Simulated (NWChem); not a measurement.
Species: AlAsH$_{4}$F$_{2}$; SMILES of its parts [AsH3].[AlH]([F])[F]

```xyz
8

Al     0.0272    -1.3536     0.4265
H      0.0083    -1.6142     1.9821
F      1.4458    -1.5729    -0.4215
F     -1.3842    -1.5132    -0.4468
As     0.0827     1.3510     0.2474
H     -1.0448     2.2151     0.7794
H      0.1090     1.9316    -1.1529
H      1.2300     2.1719     0.8047
```
Atoms are numbered in this order, from 1.

Results from NWChem. Pople sets run with spherical d functions. STO-3G and 3-21G are far too small for this property and stand as cheap habits. Structure relaxed at the B3LYP/6-31G* (spherical d) level. Field at 589 nm.

```csv
level,isotropic polarisability (bohr³),anisotropy (bohr³)
B3LYP/STO-3G,24.6,1.9
B3LYP/6-31G*,48.9,17.5
B3LYP/def2-SVP,50.3,14.3
B3LYP/def2-SVPD,(withheld),(withheld)
B3LYP/aug-cc-pVDZ,62.1,19.9
```

Problem. What belongs in the gaps?

Solution. 
- B3LYP/def2-SVPD, isotropic polarisability (bohr³): 61.7
- B3LYP/def2-SVPD, anisotropy (bohr³): 19.4
